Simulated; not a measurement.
The californium ion Cf57+, configuration [Kr] 4d5.

Method: scalar-relativistic Kohn-Sham, PBE, spin-polarised, spherical densities, finite nucleus; open shells are filled with parallel spins first (spin-orbit coupling, left out, can overturn this in heavy ions); Fermi nuclear charge, rms radius 5.84 fm (estimated from 0.836 A^(1/3) + 0.57 fm); computed with a radial shooting solver on a logarithmic mesh with Libxc functionals.

Energy parts (eV):
| part | energy |
|---|---|
| total | -827242.62 |
| kinetic | 1013628.19 |
| electron-nucleus | -1985460.75 |
| Hartree | 155468.77 |
| exchange-correlation | -10878.83 |

Orbitals (lengths in bohr, moments of r in powers of bohr):
1s up: occ. 1; eigenvalue (eV) -138637.1; <r^2> 0.0002180
1s down: occ. 1; eigenvalue (eV) -138637.0; <r^2> 0.0002180
2s up: occ. 1; eigenvalue (eV) -29116.33; <r^2> 0.003224
2s down: occ. 1; eigenvalue (eV) -29108.19; <r^2> 0.003224
2p up: occ. 3; eigenvalue (eV) -24216.78; <r^2> 0.002987
2p down: occ. 3; eigenvalue (eV) -24209.60; <r^2> 0.002986
3s up: occ. 1; eigenvalue (eV) -9744.677; <r^2> 0.02028
3s down: occ. 1; eigenvalue (eV) -9740.527; <r^2> 0.02027
3p up: occ. 3; eigenvalue (eV) -8392.952; <r^2> 0.02213
3p down: occ. 3; eigenvalue (eV) -8388.325; <r^2> 0.02211
3d up: occ. 5; eigenvalue (eV) -7360.786; <r^2> 0.01836
3d down: occ. 5; eigenvalue (eV) -7353.744; <r^2> 0.01835
4s up: occ. 1; eigenvalue (eV) -4494.515; <r^2> 0.08118
4s down: occ. 1; eigenvalue (eV) -4474.340; <r^2> 0.08122
4p up: occ. 3; eigenvalue (eV) -4004.194; <r^2> 0.09148
4p down: occ. 3; eigenvalue (eV) -3984.417; <r^2> 0.09165
4d up: occ. 5; eigenvalue (eV) -3594.274; <r^2> 0.09139
4d down: occ. 0; eigenvalue (eV) -3574.408; <r^2> 0.09159

The highest occupied level is 4d up at -3594.3 eV. The electron density at the nucleus is 1.149e+07 e/bohr^3 (large components only). Summed over all electrons, <r^2> = 1.550 bohr^2, which gives a Langevin (diamagnetic) susceptibility term of -1.23 x 10^-6 cm^3/mol. The density falls to 0.001 e/bohr^3 at r = 0.79 bohr. Spin moment in Bohr magnetons: 5. The spin density at the nucleus is -271.3 e/bohr^3 (1s -26.5, 2s -271.8, 3s 23.0, 4s 4.0). For comparison, the ionisation energy in NIST's Atomic Spectra Database is 3581 eV (theoretical). In exact Kohn-Sham theory the highest level is minus the ionisation energy, but local and semilocal functionals leave it too shallow, through self-interaction and a potential that decays too fast; potentials with the right tail come closer.

Run time: the run behind this took 0.19 s on one thread (processor not recorded).
